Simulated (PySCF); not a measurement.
Ionisation energy of Db⁸⁸⁺ by level of theory

Db⁸⁸⁺ [Ne] 3s2 3p5 (2P) → Db⁸⁹⁺ [Ne] 3s2 3p4 (3P), as a difference of total energies. Computed with PySCF 2.14 in an even-tempered Gaussian basis (18 s from 35 bohr⁻², ratio 2.2; 12 p from 45 bohr⁻², ratio 2.2; 5 d from 180 bohr⁻², ratio 2.4; 4 f from 260 bohr⁻², ratio 2.4; 4 g from 400 bohr⁻², ratio 2.4), with no relativity, point nucleus. Correlated levels: outer shells: 1s2 frozen; virtual orbitals above 40 to 60 times the deepest correlated orbital energy dropped. The calculations carry no spin-orbit coupling.

| method | ionisation energy (eV) |
| --- | --- |
| UHF | 13011.2 |
| LDA | 13013.6 |
| PBE | 13015.2 |
| PBE0 | 13014.7 |
| r2SCAN | 13014.9 |
| PW91 | 13016.4 |
| M06-2X | 13015.6 |
| MP2 (outer shells) | 13012.2 |
| SCS-MP2 (outer shells) | 13012.1 |

Spin-orbit coupling is strong in these open shells (close to jj coupling). The scalar numbers leave it out and a first-order estimate fails, so it can dominate the gap to the real levels.

All relativistic terms are absent from these numbers, so their closeness to the reference says little about the methods.

For comparison: 13500 ± 300 eV (theoretical estimate listed by NIST; NIST Atomic Spectra Database, ionization energies).
